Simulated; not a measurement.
The same molecule with X = Ti, Zr, Hf. PBE0-D4/def2-TZVP geometries, multiplicity 1.

Elements past krypton have def2 core potentials. Scalar relativity is left out up to krypton.

```json
{"X": "Ti", "molecule": "`[CH3][Ti]([Cl])([Cl])[Cl]`", "mean X–C bond length / Å": "2.022", "mean X–Cl bond length / Å": "2.177", "LUMO energy (ωB97M-V/def2-TZVPP) / eV": "-0.87", "ideal-gas entropy at 298 K and 1 bar (rigid rotor, harmonic PBE0-D4/def2-TZVP) / J/(mol·K)": "376", "LUMO energy (B3LYP/def2-TZVPP) / eV": "-3.34"}
{"X": "Hf", "molecule": "`[CH3][Hf]([Cl])([Cl])[Cl]`", "mean X–C bond length / Å": "2.177", "mean X–Cl bond length / Å": "2.330", "LUMO energy (ωB97M-V/def2-TZVPP) / eV": "0.41", "ideal-gas entropy at 298 K and 1 bar (rigid rotor, harmonic PBE0-D4/def2-TZVP) / J/(mol·K)": "400", "LUMO energy (B3LYP/def2-TZVPP) / eV": "-1.92"}
```

(1) Give the row for X = Zr, `[CH3][Zr]([Cl])([Cl])[Cl]`. (Best estimate.)

## Answers

(1) Computed: 
| X | molecule | mean X–C bond length / Å | mean X–Cl bond length / Å | LUMO energy (ωB97M-V/def2-TZVPP) / eV | ideal-gas entropy at 298 K and 1 bar (rigid rotor, harmonic PBE0-D4/def2-TZVP) / J/(mol·K) | LUMO energy (B3LYP/def2-TZVPP) / eV |
| --- | --- | --- | --- | --- | --- | --- |
| Zr | `[CH3][Zr]([Cl])([Cl])[Cl]` | 2.176 | 2.329 | -0.10 | 395 | -2.42 |

From Ti to Hf the mean X–C bond length rises at each step, by 0.155 Å in all; the mean X–Cl bond length rises at each step, by 0.153 Å in all; the LUMO energy (ωB97M-V/def2-TZVPP) rises at each step, by 1.28 eV in all; the ideal-gas entropy at 298 K and 1 bar (rigid rotor, harmonic PBE0-D4/def2-TZVP) rises at each step, by 24 J/(mol·K) in all; the LUMO energy (B3LYP/def2-TZVPP) rises at each step, by 1.42 eV in all.

B3LYP here is the variant with VWN-RPA as its local correlation; programs differ in this.

Positive LUMOs are unbound, so they and the gaps depend on the basis.

Wall-clock times of runs on species here (8 atoms): PBE0-D4/def2-TZVPP single point (3 runs), 4.2 to 4.6 s each; B97M-V/def2-TZVPP single point (3 runs), 8.5 to 12 s each; wB97M-V/def2-TZVPP single point (3 runs), 13 to 17 s each; PBE0-D4/def2-TZVP relaxation (3 runs), 19 to 33 s each; PBE0-D4/def2-TZVP vibrational analysis (3 runs), 2.2 to 2.4 min each. They ran on 4 threads of various AMD EPYC and Arm Neoverse processors. The hosts were shared, and the program was a development build.
